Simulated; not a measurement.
Input file:

```yaml
crystal:
  periodic: [false, false, false]
  atoms:
    - { symbol: Ge, position_ang: [0.0, 0.0, 0.0] }
    - { symbol: Cl, position_ang: [0.0, 0.0, 2.57] }
    - { symbol: H, position_ang: [1.4616, 0.0, -0.5162] }
    - { symbol: H, position_ang: [-0.73, 1.2648, -0.5162] }
    - { symbol: F, position_ang: [-0.7913, -1.3709, -0.5594] }
    - { symbol: S, position_ang: [-2.4199, 0.0, 0.8041] }
    - { symbol: H, position_ang: [-3.1755, -0.8728, 0.0121] }
    - { symbol: H, position_ang: [-1.4563, 0.0, 2.0643] }
basis:
  gaussian: { orbitals: def2-SVP }
hamiltonian:
  xc: pbe
  dispersion: d4
relax:
  f_tol: 0.15
  max_steps: 25
  restrain:
    - { distance: [0, 5], at: 3.45, k: 30.0 }
    - { distance: [7, 1], at: 2.57, k: 30.0 }
    - { distance: [0, 1], at: 2.22, k: 30.0 }
    - { distance: [7, 5], at: 1.4, k: 30.0 }
```

Launched with:

```bash
$ dft run input.yaml --threads 2 --pin off --max-ram 3072MiB --backend cpu --events-out ev --progress --plain --runs-dir out
```

Hardware: 2 threads of AMD EPYC 7R43 64-Core Processor (Zen 3), with other jobs on the host.

Roughly how long does this run take, and how much memory?

18 s, with a peak of 0.16 GiB, for 8 ionic steps.
